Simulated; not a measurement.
Reactions of C2H5ClSi (`CC[Si]Cl`).

Program: an electronic-structure code. Geometries: PBE0-D4/def2-TZVP. ΔE: electronic, gas phase. CCSD(T)/CBS adds triple-zeta CCSD(T) − MP2 to the extrapolated MP2 energy (def2 sets, frozen cores). This one scheme is used for every species. Functionals use def2-TZVPP. B3LYP here is the variant with VWN-RPA as its local correlation; programs differ in this. Elements past krypton have def2 core potentials. For In outer-core shells are correlated without core-valence functions, which leaves a few kJ/mol of doubt a bond. One conformer a species, not always the lowest.

```tsv
reaction	B2PLYP (eV)	B3LYP-D4 (eV)	HF/CBS(def2) (eV)	CCSD(T)/CBS(def2) (eV)
`CC[Si]Cl` + `[OH][In]([F])[F]` → `C[O][In]([F])[F]` + `C[Si]Cl`	0.49	0.48	0.39	0.55
`CC[Si]Cl` + `CNC` → `CN(C)[Si]Cl` + `CC`	-1.51	-1.51	-1.40	-1.47
`CC[Si]Cl` + H₂ → `[SiH]Cl` + `CC`	-0.26	-0.19	-0.53	-0.17
`CC[Si]Cl` + CH₃SH → `CC[Si]SC` + HCl	0.31	0.26	0.50	0.25
`CC[Si]Cl` + `C[SiH](Cl)CN` → `CC[Si]C` + `NC[SiH](Cl)Cl`	0.54	0.54	0.55	0.51
```

Largest T1 diagnostic: 0.018, for `[OH][In]([F])[F]`.

Wall times of runs on species here (2 to 13 atoms): PBE0-D4/def2-TZVPP single point (15 runs), 0.05 to 4.4 s each; PBE0-D4/def2-TZVP vibrational analysis (13 runs), 0.15 s to 3.1 min each. They ran on 2 to 4 threads of various Arm Neoverse and Intel Xeon processors (where recorded). Some hosts were shared with other jobs. The program was a development build.
